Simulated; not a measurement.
`C[SiH2][SiH2][SiH3]` + `[OH][GeH3]` → `[SiH3][SiH2][O][GeH3]` + `C[SiH3]` at 700 K and 1 bar (cleavage of the Si–Si bond).

Calculated with an electronic-structure code (gas phase, PBE0-D4/def2-TZVP geometries, no zero-point term in ΔE). CBS: MP2 limit from def2 TZ/QZ plus the TZ coupled-cluster correction, frozen cores. This one scheme is used for every species. For Ge outer-core shells are correlated without core-valence functions, which leaves a few kJ/mol of doubt a bond. Scalar relativity is left out up to krypton. Each species was taken in one conformer, which may not be the lowest.

```json
{"species": "`C[SiH2][SiH2][SiH3]`", "CCSD(T)/CBS energy (Eh)": "-911.30243", "H − E (kJ/mol)": "353.9", "S (J/(mol·K))": "551.1"}
{"species": "`[OH][GeH3]`", "CCSD(T)/CBS energy (Eh)": "-2153.69723", "H − E (kJ/mol)": "141.7", "S (J/(mol·K))": "338.7"}
{"species": "`[SiH3][SiH2][O][GeH3]`", "CCSD(T)/CBS energy (Eh)": "-2734.29409", "H − E (kJ/mol)": "278.3", "S (J/(mol·K))": "551.6"}
{"species": "`C[SiH3]`", "CCSD(T)/CBS energy (Eh)": "-330.73916", "H − E (kJ/mol)": "210.8", "S (J/(mol·K))": "332.1"}
```

H − E and S are ideal-gas, rigid-rotor, harmonic terms from PBE0-D4/def2-TZVP, for one conformer and one mirror image of each species. 1 Eh = 2625.50 kJ/mol, R = 8.31446 J/(mol·K).

Problem. By hand: ΔE, ΔH, ΔS and ΔG.

Solution. ΔE = (-2734.29409) + (-330.73916) − (-911.30243) − (-2153.69723) = -0.03359 Eh = -88.2 kJ/mol. Δ(H − E) = 278.3 + 210.8 − 353.9 − 141.7 = -6.5, so ΔH = -94.7 kJ/mol. ΔS = 551.6 + 332.1 − 551.1 − 338.7 = -6.1 J/(mol·K). ΔG = -94.7 − 700 × (-6.1)/1000 = -90.4 kJ/mol.

Problem. By hand: the equilibrium constant, and the temperature at which ΔG would vanish if ΔH and ΔS stayed fixed.

Solution. log₁₀ K = −ΔG/(RT ln 10) = 6.7. ΔG = 0 at ΔH/ΔS = 15525 K, far beyond where these terms or the molecules hold.

The number of gas molecules stays the same, so ΔS is small and ΔH decides. A doubt of 5 kJ/mol in ΔE shifts log₁₀ K by 0.4 here. Other conformers and mirror images would add mixing entropy, several J/(mol·K) or more a flexible species. Modes under 60 cm⁻¹, often nearly free rotors, make the harmonic entropy too high. These are equilibria of isolated gas molecules and say nothing of rates. Largest T1 diagnostic: 0.013 (customary marks: 0.02 for closed shells, 0.045 for open ones).

Wall-clock times of runs on species here (6 to 14 atoms): PBE0-D4/def2-TZVP relaxation (4 runs), 2.2 to 26 s each; PBE0-D4/def2-TZVP vibrational analysis (4 runs), 11 s to 1.8 min each. They ran on 4 threads of various AMD EPYC, Arm Neoverse and Intel Xeon processors. The hosts were shared, and the program was a development build.
